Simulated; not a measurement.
The input (input.yaml):

```yaml
crystal:
  periodic: [false, false, false]
  atoms:
    - { symbol: C, position_ang: [-1.5369, -0.5933, -0.1928] }
    - { symbol: C, position_ang: [-0.2138, -0.1041, 0.3332] }
    - { symbol: O, position_ang: [-0.5067, 0.4881, 1.6262] }
    - { symbol: Si, position_ang: [1.1345, -1.5624, 0.3356] }
    - { symbol: Si, position_ang: [0.7199, 1.0665, -0.928] }
    - { symbol: S, position_ang: [-0.4138, 2.9147, -1.0544] }
    - { symbol: H, position_ang: [-2.0187, -1.279, 0.474] }
    - { symbol: H, position_ang: [-1.4902, -0.9804, -1.2099] }
    - { symbol: H, position_ang: [-2.277, 0.3152, -0.2109] }
    - { symbol: H, position_ang: [0.3784, 0.6848, 2.0988] }
    - { symbol: H, position_ang: [0.5191, -2.6704, 1.2076] }
    - { symbol: H, position_ang: [2.3599, -1.1074, 0.9579] }
    - { symbol: H, position_ang: [1.2354, -2.0742, -1.0475] }
    - { symbol: H, position_ang: [0.8074, 0.4843, -2.2459] }
    - { symbol: H, position_ang: [-0.02293, 3.54727, -2.21693] }
    - { symbol: H, position_ang: [-0.7696, 2.9758, 0.2562] }
basis:
  gaussian: { orbitals: STO-3G }
hamiltonian:
  xc: b3lyp
  dispersion: d4
relax:
  f_tol: 0.02
  max_steps: 50
output:
  orbitals: {}
```

Command:

```bash
$ dft run input.yaml --threads 1 --pin off --max-ram 2048MiB --backend cpu --events-out ev --progress --plain --runs-dir out
```

Hardware: 1 thread of Arm Neoverse V1 (shared host).

Question: Roughly how long does this run take, and how much memory?

Answer: 2 min, with a peak of 0.16 GiB, for 22 ionic steps.
